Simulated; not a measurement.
Consider the hydrogenolysis of a B–N bond: `CB(N)F` + H₂ → `CBF` + NH₃.

Program: an electronic-structure code. Geometries: PBE0-D4/def2-TZVP. ΔE: electronic, gas phase. CBS: MP2 limit from def2 TZ/QZ plus the TZ coupled-cluster correction, frozen cores. This one scheme is used for every species. DFT in def2-TZVPP. One conformer a species, not always the lowest.

| level | ΔE (kJ/mol) |
| --- | --- |
| revPBE-D4 | 111.1 |
| r2SCANh-D4 | 112.5 |
| r2SCAN0-D4 | 111.6 |
| ωB97M-V | 108.7 |
| BLYP | 101.4 |
| MP2/def2-SVP | 121.0 |
| HF/def2-TZVPP | 93.3 |
| SCS-MP2/def2-TZVPP | 105.2 |

Question: What does CCSD(T)/CBS give? (Best estimate.)

Answer: Computed: +105.7 kJ/mol. The listed levels differ from it by 5.4, 6.8, 5.9, 3.0, -4.3, 15.3, -12.4, -0.5 kJ/mol.

Largest T1 diagnostic among the species: 0.012.

In def2-TZVPP, CCSD(T) changes the Hartree–Fock value by +12.6 kJ/mol (the triples alone add +2.9 kJ/mol) and MP2 changes it by +17.1 kJ/mol. Leaving LDA and LC-ωPBE aside and taking each functional with its dispersion term where it has one, the values, not all of them listed here, spread over 7.7 kJ/mol, from B2PLYP to r2SCAN-D4. LDA lies +15.7 kJ/mol from PBE without D4. At CCSD(T), def2-SVP lies +10.1 kJ/mol from the extrapolated value and def2-TZVPP +0.2 kJ/mol.

CCSD(T)/CBS has its own doubt, a few kJ/mol and more with outer-core shells, so smaller differences from it don't rank the levels.

Wall-clock times of runs on species here (2 to 9 atoms): revPBE-D4/def2-TZVPP single point (4 runs), 0.1 to 1.9 s each; PBE0-D4/def2-TZVP vibrational analysis (4 runs), 0.15 to 92 s each. They ran on 2 threads of AMD EPYC 7R13 (where recorded). Some hosts were shared with other jobs. The program was a development build.
